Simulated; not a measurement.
Ts I, configuration [Rn] 5f14 6d10 7s1.5 7p5.5 (fractional occupations, a model configuration).

Calculated with a radial shooting solver on a logarithmic mesh with Libxc functionals: Dirac Kohn-Sham, PBE, spin-unpolarised, spherical densities, finite nucleus; open shells fill j = l - 1/2 first; Fermi nuclear charge, rms radius 6.13 fm (estimated from 0.836 A^(1/3) + 0.57 fm).

Energy parts (Ry):
part                        energy
total                 -107052.7642
kinetic                161591.1821
electron-nucleus      -304530.2801
Hartree                 37428.3828
exchange-correlation    -1542.0490

Orbitals (lengths in bohr, moments of r in powers of bohr; <r^-3> diverges for s and p1/2):
orbital,occ.,eigenvalue (Ry),<r^-3>
1s1/2,2,-15890.51,-
2s1/2,2,-3303.114,-
2p1/2,2,-3236.382,-
2p3/2,4,-2205.461,88080
3s1/2,2,-895.0680,-
3p1/2,2,-858.7936,-
3p3/2,4,-607.5551,24490
3d3/2,4,-547.2140,4451
3d5/2,6,-506.9556,2836
4s1/2,2,-262.1643,-
4p1/2,2,-243.5418,-
4p3/2,4,-170.8863,7337
4d3/2,4,-141.2192,1316
4d5/2,6,-130.1176,805.4
4f5/2,6,-91.33357,222.3
4f7/2,8,-88.01998,199.3
5s1/2,2,-71.68882,-
5p1/2,2,-63.03426,-
5p3/2,4,-41.55291,2166
5d3/2,4,-28.76694,356.8
5d5/2,6,-25.83406,213.7
5f5/2,6,-10.52632,46.51
5f7/2,8,-9.85413,41.05
6s1/2,2,-14.97145,-
6p1/2,2,-11.61439,-
6p3/2,4,-6.59080,478.0
6d3/2,4,-2.55092,57.92
6d5/2,6,-2.09009,32.90
7s1/2,1.5,-1.79187,-
7p1/2,2,-0.94567,-
7p3/2,3.5,-0.36560,44.73

The highest occupied level is 7p3/2 at -4.974 eV. The electron density at the nucleus is 5.551e+07 e/bohr^3.

Timing: the run behind this took 0.33 s (wall time) on one thread of Intel Xeon Platinum 8259CL. The host was shared with other jobs, which can slow a run.
